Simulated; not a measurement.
The gradient vanishes at this geometry of GeFCl2 (point group C2v).

```xyz
4

Ge    -0.2242     0.0000     0.0000
F      1.5019     0.0000     0.0000
Cl    -0.6389     2.1969     0.0000
Cl    -0.6389    -2.1969     0.0000
```
Charge 0, spin multiplicity 2.

A frequency calculation with PBE0-D3(BJ)/def2-TZVP, unrestricted as run follows. What does it show?

First-order saddle, 193i cm⁻¹. Modes (cm⁻¹): 193i, 87, 205, 306, 350, 706. The lowest imaginary mode moves mainly Ge1, Cl3, Cl4, F2. Stepping along it and relaxing lowers the energy by 19.6 kcal/mol: the bonds are kept, in a shape that is pyramidal, angles summing to 323° (that point against this one: Cl–Ge 2.14 against 2.24 Å; sorted bond angles differing by up to 48°), and the point group is then Cs (minimum). The finite-difference Hessian keeps the D3 coordination weights fixed. At the final point <S²> = 0.75.
